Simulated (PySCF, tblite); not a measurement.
Isomers of C5H14NSi (doublet state). Calculated harmonic vibrations of the isolated species, GFN2-xTB (tblite), most abundant isotopes, no scaling. Errors from tens to a few hundred cm⁻¹ against measured bands are possible. Modes of hydrogen on silicon can be 10 to 20 % off. One conformer each. Open shells enter through the occupations alone, without spin polarisation, and single modes of such species can be off by tens of per cent.

Electronic energies: B3LYP/pcH-1 single points on the GFN2-xTB geometries (PySCF, gas phase).

| SMILES | electronic energy, lowest = 0 (kcal/mol) |
| --- | --- |
| CC(C)(C)CN[SiH2] | 9.4 |
| C[SiH]NC(C)(C)C | 0.0 |
| CC(C)(C)C[N][SiH3] | 24.3 |
| CCCC[CH]N[SiH3] | 12.6 |
| [CH2]C(C)(C)CN[SiH3] | 25.4 |

Problem. How do GFN2-xTB zero-point energies change the relative energies?

Solution. 
```json
{"SMILES": "C[SiH]NC(C)(C)C", "ZPE (kcal/mol)": "113.3", "of it from modes above 1550 cm⁻¹": "59.9", "electronic (kcal/mol)": "0.0", "with ZPE, lowest = 0 (kcal/mol)": "0.0", "lowest mode (cm⁻¹)": "42", "rings": "0"}
{"SMILES": "CC(C)(C)CN[SiH2]", "ZPE (kcal/mol)": "112.9", "of it from modes above 1550 cm⁻¹": "58.7", "electronic (kcal/mol)": "9.4", "with ZPE, lowest = 0 (kcal/mol)": "8.9", "lowest mode (cm⁻¹)": "43", "rings": "0"}
{"SMILES": "CCCC[CH]N[SiH3]", "ZPE (kcal/mol)": "110.1", "of it from modes above 1550 cm⁻¹": "57.3", "electronic (kcal/mol)": "12.6", "with ZPE, lowest = 0 (kcal/mol)": "9.4", "lowest mode (cm⁻¹)": "36", "rings": "0"}
{"SMILES": "CC(C)(C)C[N][SiH3]", "ZPE (kcal/mol)": "109.3", "of it from modes above 1550 cm⁻¹": "56.4", "electronic (kcal/mol)": "24.3", "with ZPE, lowest = 0 (kcal/mol)": "20.2", "lowest mode (cm⁻¹)": "19", "rings": "0"}
{"SMILES": "[CH2]C(C)(C)CN[SiH3]", "ZPE (kcal/mol)": "109.2", "of it from modes above 1550 cm⁻¹": "57.9", "electronic (kcal/mol)": "25.4", "with ZPE, lowest = 0 (kcal/mol)": "21.3", "lowest mode (cm⁻¹)": "56", "rings": "0"}
```

The zero-point energies span 4.1 kcal/mol, from `[CH2]C(C)(C)CN[SiH3]` to `C[SiH]NC(C)(C)C`. The order is unchanged.

Problem. And how do the electronic energies of GFN2-xTB itself compare?

Solution. `C[SiH]NC(C)(C)C` 3.1; `CC(C)(C)CN[SiH2]` 0.0; `CCCC[CH]N[SiH3]` 2.0; `CC(C)(C)C[N][SiH3]` 4.6; `[CH2]C(C)(C)CN[SiH3]` 14.4 kcal/mol, lowest = 0. Against the energies above, taken from the same isomer `C[SiH]NC(C)(C)C`, the largest difference is 22.8 kcal/mol.

Problem. What do entropy and thermal enthalpy add at 298.15 K and 1 bar (rigid rotor, harmonic oscillator, one conformer each)?

Solution. 
```tsv
SMILES	point group	symmetry number	S (cal/(mol K))	H − H(0) (kcal/mol)	ZPE + H − H(0) − TS (kcal/mol)
C[SiH]NC(C)(C)C	C1	1	102.5	7.49	90.3
CC(C)(C)CN[SiH2]	C1	1	99.3	7.16	90.4
CCCC[CH]N[SiH3]	C1	1	105.4	7.53	86.2
[CH2]C(C)(C)CN[SiH3]	C1	1	99.1	7.28	86.9
```

S holds R ln(2S + 1) for the spin.

Not tabulated: `CC(C)(C)C[N][SiH3]` (lowest mode only 19 cm⁻¹).

Wall times with 21 atoms in the input: PySCF (5 runs), 66 s to 4.6 min each. They ran on one thread of various AMD EPYC, Arm Neoverse and Intel Xeon processors. The hosts were shared, so the times are rough.
